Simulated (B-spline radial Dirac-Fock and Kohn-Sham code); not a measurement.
K emission of Cm⁷⁺

System: the Cm⁷⁺ ion, configuration [Xe] 4f14 5d10 5f5 6s2 6p4.

The computed values come from a B-spline atomic structure program: one-electron (LDA, Dirac) transition rates at Dirac-Fock energies.

| line | multipole | energy (eV) | width (meV) | share (%) |
| --- | --- | --- | --- | --- |
| K-L1 | M1 | 103697.6 | 171 | 0.159 |
| K-L2 | E1 | 104577.4 | 32500 | 30.1 |
| K-L3 | E1 | 109259.7 | 51000 | 47.3 |
| K-M1 | M1 | 121883.8 | 55.1 | 0.0512 |
| K-M2 | E1 | 122282.5 | 5840 | 5.43 |
| K-M3 | E1 | 123382.5 | 11600 | 10.8 |
| K-M4 | E2 | 124002.3 | 227 | 0.211 |
| K-M5 | E2 | 124217.2 | 253 | 0.235 |
| K-N1 | M1 | 126538.3 | 16.4 | 0.0152 |
| K-N2 | E1 | 126721.0 | 1480 | 1.37 |
| K-N3 | E1 | 127016.5 | 3080 | 2.86 |
| K-N4 | E2 | 127305.6 | 69.0 | 0.0641 |
| K-N5 | E2 | 127359.2 | 77.2 | 0.0717 |
| K-O2 | E1 | 127917.5 | 375 | 0.348 |
| K-O3 | E1 | – | 781 | 0.725 |
| K-O4 | E2 | 128104.6 | 15.7 | 0.0146 |
| K-O5 | E2 | 128115.7 | 17.4 | 0.0162 |
| K-P2 | E1 | 128213.3 | 54.8 | 0.0509 |
| K-P3 | E1 | 128229.3 | 115 | 0.107 |

The listed lines hold 100.0 % of the radiative rate. A dash stands for an energy that rests on an unreliable hole state. The radiative width is 108 eV in the length form and 110 eV in the velocity form; the two differ because the transition energies are not eigenvalue differences of the potential that gave the orbitals. Kα2/Kα1 is 0.637 and Kβ/Kα is 0.289.
